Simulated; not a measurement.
Numerical settings for neutral dubnium, [Rn] 5f14 6d3 7s2. All-electron calculation, Dirac Kohn-Sham, PBE, spin-unpolarised, spherical densities, finite nucleus; open shells fill j = l - 1/2 first; Fermi nuclear charge, rms radius 5.96 fm (estimated from 0.836 A^(1/3) + 0.57 fm). Program: a radial shooting solver on a logarithmic mesh with Libxc functionals. The defaults (mesh step 0.008 in ln r, mesh end at 40 bohr or more with all orbitals vanishing there, Anderson mixing 0.5 over 9 steps, residual threshold near 1e-9 with the energy settled to 1e-9 hartree or 1e-11 of itself, here a cap of 98 iterations) give E = -39719.260 hartree and 6d3/2 at -3.213 eV in 15 iterations. Run on one thread of a shared host, so times are rough (Arm Neoverse V1): 0.24 s of CPU time, 0.24 s wall, 15 iterations on 2440 mesh points. Changes against that run (0 stands for a change within the tolerance of the run):

setting                     iterations         converged  E (mhartree)  e(6d3/2) (meV)  CPU (s)
mesh step in ln r 0.003             16               yes             0               0     0.63
mesh step in ln r 0.12               4                no      diverged               -     0.01
mesh step in ln r 0.2                4                no      diverged               -     0.01
mesh end (bohr) 400                 15               yes             0               0     0.24
mesh end (bohr) 1                   14  level above zero     +4.95e+05       +9.97e+05     0.16
residual threshold 0.01             11               yes             0         +0.0956      0.2
residual threshold 0.001            11               yes             0         +0.0956      0.2
mixing 0.2                          21               yes             0               0     0.31
linear mixing, mixing 1             98                no     +2.76e+06       +3.23e+03      6.5
linear mixing, mixing 0.05          98                no       +0.0499           -12.9      1.1
mixing history 2                    26               yes             0               0     0.33
iteration cap 8                      8                no       +0.0158           -38.4     0.14

Settled on a wrong energy, with an occupied level pushed above zero by the early mesh end: mesh end (bohr) 1 (+495 hartree). Apart from these: no run marked as converged misses the energy by more than 1 mhartree. A mesh that ends early acts as a hard wall.
